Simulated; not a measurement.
`F[SiH]1[SiH2][Se]1`. Total charge 0; spin multiplicity 1.

Z-matrix (Å, degrees):
```
Si
Si 1 2.249
Se 1 2.260 2 61.8
F 1 1.596 2 121.1 3 105.9
H 1 1.476 2 126.6 3 -103.6
H 2 1.481 1 121.1 3 -101.7
H 2 1.482 1 123.6 3 101.1
```

Q: What are the harmonic wavenumbers in cm⁻¹ at PBE0-D4/def2-TZVP (finite differences of forces, unscaled)? (An estimate is asked.)

A: The calculation gave: 172, 204, 324, 375, 472, 525, 557, 573, 700, 815, 901, 937, 2233, 2252, 2264.

Q: Is this a minimum?

A: Yes, all 15 modes are real.

Q: Give the ideal-gas thermochemistry at 298.15 K and 1 bar (rigid rotor, harmonic oscillator; point group C1, symmetry number 1).

A: Zero-point energy 79.6 kJ/mol; H(298) − E = 97.3 kJ/mol; entropy 329.5 J/(mol·K), of which translation 171.9, rotation 115.8, vibration 41.7; G(298) − E = -0.9 kJ/mol.

Q: Rotational constants (cm⁻¹)?

A: 0.1248, 0.07147, 0.05043.

Wall-clock times of runs on this molecule (7 atoms): PBE0-D4/def2-TZVP relaxation, 3.4 min; PBE0-D4/def2-TZVP vibrational analysis, 6 min. They ran on 2 threads of Intel Xeon at 2.5 GHz. The hosts were shared, so the times are rough. The program was a development build.
